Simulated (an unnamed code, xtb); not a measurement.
## Isomers of C2H7BFO+ in order of energy

4 gas-phase structures of C2H7BFO+, found in a search over its isomers (lower ones may exist). Each was relaxed with GFN2-xTB; where two conformers were screened, the lower at r2SCAN-D4/def2-SVP is listed:

A. `C[O+](C)BF`, a singlet
B. `CCB([OH2+])F`, a singlet
C. `C[OH+]B(C)F`, a singlet
D. `CC[OH+]BF`, a singlet

Make a reasoned guess at their ranking by r2SCAN-D4/def2-SVP single-point energy.

Calculated order at r2SCAN-D4/def2-SVP: B (0.0), C (0.9), D (15.5), A (25.0) kcal/mol. Less than 1 kcal/mol parts B and C, so the order within that pair means little.

Energies above the lowest of each column, in kcal/mol; the last columns are at PBE0-D3(BJ)/pcseg-1 geometries and were run for some of them only (a dash: not run or not comparable):

```csv
structure,GFN2-xTB,HF/STO-3G,r2SCAN-D4/def2-SVP,PBE0-D3(BJ)/pcseg-1,CCSD(T)/def2-SVP + ΔMP2/def2-TZVPP
B,5.5,8.2,0.0,0.2,0.0
C,3.6,0.0,0.9,0.0,0.4
D,0.0,10.6,15.5,13.4,–
A,2.6,12.2,25.0,–,–
```

CCSD(T)/def2-SVP + ΔMP2/def2-TZVPP puts B lowest of those it was run on, with C within 1 kcal/mol; GFN2-xTB picks D. Flexible structures stand in one conformer each, not always the lowest. Frequencies (PBE0-D3(BJ)/pcseg-1) were run for B, C alone. ΔMP2 is the change of the MP2 energy from the smaller to the larger basis.

Over these structures GFN2-xTB departs from r2SCAN-D4/def2-SVP by 11.6 kcal/mol on average once a common shift is removed. The r2SCAN-D4/def2-SVP energy: about 1.8 s on a shared host (unnamed code).

Hardware for the timed runs behind this: 2 threads of Arm Neoverse V1. The machines were shared, and the unnamed code was a development build.
